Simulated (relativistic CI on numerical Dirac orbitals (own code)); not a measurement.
## The 73-electron sequence from Cm XXIV to Lr XXXI

Computed by Dirac-Coulomb-Breit CI, orbitals from a KLI potential per configuration, model QED (radiative potential, 1s self-energy scaled to tabulated hydrogen-like ionisation energies), unscaled Slater integrals (own radial code, finite nucleus).

Configurations in the expansion (outside the closed core [Kr] 4d10 4f14): 5s2.5p6.5d5, 5s2.5p6.5d3.6s2, 5s2.5p6.5d4.6s, 5s2.5p6.5d4.5f, 5s2.5p4.5d7, 5s.5p6.5d6. Levels of other configurations are missing.

Energies above each ion's lowest level, in eV. Levels are followed by their leading LS label, which can pass from one level to another where the coupling changes.

```tsv
Ion	5s2.5p6.5d5 6S_5/2	5s2.5p6.5d5 4G_7/2	5s2.5p6.5d5 4D_3/2	5s2.5p6.5d5 2H_11/2	5s2.5p6.5d5 4G_9/2
Cm XXIV	10.477	13.684	13.781	14.557	15.511
Bk XXV	11.477	14.743	14.851	15.636	16.628
Cf XXVI	12.537	15.862	15.981	16.774	31.345
Es XXVII	13.661	17.043	17.173	17.973	33.716
Fm XXVIII	14.848	18.287	18.429	19.236	36.214
Md XXIX	?	?	?	?	?
No XXX	17.424	20.973	21.137	21.956	41.601
Lr XXXI	18.814	22.418	22.595	23.417	44.5
```

(1) Fill in the row of Md XXIX.

The lowest level keeps the configuration 5s2.5p6.5d5 and J = 5/2 throughout.

Between Z = 100 and 103 the energy of 5s2.5p6.5d5 6S_5/2 follows a local power law Z^8.0. For orientation: electrostatic splittings inside a shell grow about linearly with the screened charge, excitations that change n as its square, and fine structure as its fourth power; written in Z itself the exponents are larger, since the screened charge grows faster in proportion.

Answers

(1) 5s2.5p6.5d5 6S_5/2 16.102, 5s2.5p6.5d5 4G_7/2 19.596, 5s2.5p6.5d5 4D_3/2 19.749, 5s2.5p6.5d5 2H_11/2 20.562, 5s2.5p6.5d5 4G_9/2 38.841 (eV).

Run times: 8 timed runs behind this took 0.42 to 0.45 s of wall time each (median 0.42 s), on one thread (processor not recorded).
